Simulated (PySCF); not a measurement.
# (I2B-mu-SH)2: computed shieldings and shifts

(I2B-mu-SH)2, B2H2I4S2, point group Cs.

Cartesian coordinates in Å; atom numbers follow the order of the lines, from 1:
```xyz
10

B    -0.8832    0.6998    0.6770
I    -2.3175   -0.3005    1.9962
I    -1.0221    2.8817    0.5554
S     0.9781    0.1598    1.0926
B     0.9008   -0.7185   -0.6819
I     2.3690    0.1926   -2.0278
I     0.9578   -2.9006   -0.4994
S    -0.9399   -0.1325   -1.1196
H     0.7018   -0.9226    1.8594
H    -0.6200    0.9642   -1.8476
```

GIAO calculations in PySCF on the PBE0-D3(BJ)/def2-SVP structure: isolated species, scalar relativity only through the core potential, equivalent atoms averaged; basis pcSseg-1 (def2-TZVP on I).

(1) Give the isotropic shieldings (ppm) with KT2, PBE0.

(2) And the chemical shifts, against references computed in the same way?

(3) Which part of the shielding of S4/S8 depends on the functional?

Results:

(1) 
```json
{"atoms": "S4/S8", "environment": "sulfur bonded to 2 B, H", "KT2": "363", "PBE0": "388"}
{"atoms": "B1/B5", "environment": "boron bonded to 2 I, 2 S", "KT2": "98.4", "PBE0": "99.0"}
{"atoms": "H9/H10", "environment": "hydrogen on a sulfur bonded to 2 B", "KT2": "25.21", "PBE0": "25.71"}
{"atoms": "HOMO–LUMO gap (eV)", "environment": "–", "KT2": "3.60", "PBE0": "5.65"}
```

(2) 
| atoms | nucleus, reference | KT2 | PBE0 |
| --- | --- | --- | --- |
| S4/S8 | ³³S, CS2 | 155 | 107 |
| B1/B5 | ¹¹B, BF3·OEt2 | 1.5 | 1.8 |
| H9/H10 | ¹H, TMS | 5.97 | 5.55 |

(3) Diamagnetic: KT2 1055, PBE0 1053 ppm; paramagnetic: KT2 -692, PBE0 -665 ppm. The diamagnetic part, set mainly by inner electrons, hardly moves; the paramagnetic part goes with low-lying magnetically allowed excitations and carries the spread.

I is described by an effective core potential, so it has no shielding of its own here; spin–orbit effects on the atoms bonded to it, which can be large, are absent, and the values of these neighbours are rough.

Wall-clock times with 10 atoms in the input: PBE0/pcSseg-1 I:def2-TZVP NMR shielding, 1.7 min; KT2/pcSseg-1 I:def2-TZVP NMR shielding, 1.9 min. They ran on one thread of Arm Neoverse V1. This isn't a like-for-like benchmark. The hosts were shared, so the times are rough.
